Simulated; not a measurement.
Br$_{2}$Ge, charge +2, triplet, geometry from GFN2-xTB of the parent state (a state made from the parent by changing its charge; the spin is typed, not shown lowest); BLYP/pcseg-1 run with an electronic-structure code.

The input:
Input:
```yaml
crystal:
  periodic: [false, false, false]
  atoms:
    - {symbol: Ge, position_ang: [0.01662620, 0.00626078, 1.00353305]}
    - {symbol: Br, position_ang: [1.08727208, -1.65040649, -0.46661885]}
    - {symbol: Br, position_ang: [-1.10247318, 1.64468236, -0.45089707]}
basis:
  gaussian:
    orbitals: pcseg-1.json
hamiltonian:
  xc: blyp
total_charge: 2
magnetization: {spin_polarized: true, initial_magnetization: 2}
```
The basis file holds pcseg-1 in the JSON format of the Basis Set Exchange.

It wrote (shortened):

```
Functional definition: BLYP
989 factors; their error is unknown
mean field evaluation 1: about -196564.7154 eV, gradient 2.6e1 eV
mean field evaluation 2: about -196518.4023 eV, gradient 7.9e1 eV
mean field evaluation 4: about -196569.4336 eV, gradient 6.9e0 eV
mean field evaluation 8: about -196569.8018 eV, gradient 5.8e-2 eV
mean field evaluation 16: about -196569.7721 eV, gradient 1.6e-5 eV
mean field evaluation 32: about -196569.2048 eV, gradient 1.4e-5 eV
mean field evaluation 64: about -196569.2433 eV, gradient 6.5e-1 eV
mean field evaluation 96: about -196569.6672 eV, gradient 1.8e0 eV
mean field evaluation 128: about -196569.2870 eV, gradient 1.6e0 eV
mean field -196569.77210391 eV, -7223.8058850418 hartree, gradient 2.5e-6 eV, S^2 2.004058; 18 other end points of the search recorded, 0 dependent functions left out
reference -196569.77239761 eV, -7223.8058958350 hartree; 51, 49 occupied and 30, 32 virtual orbitals, 989 factors
Total energy: -196569.77239761 eV, -7223.8058958350 hartree
```
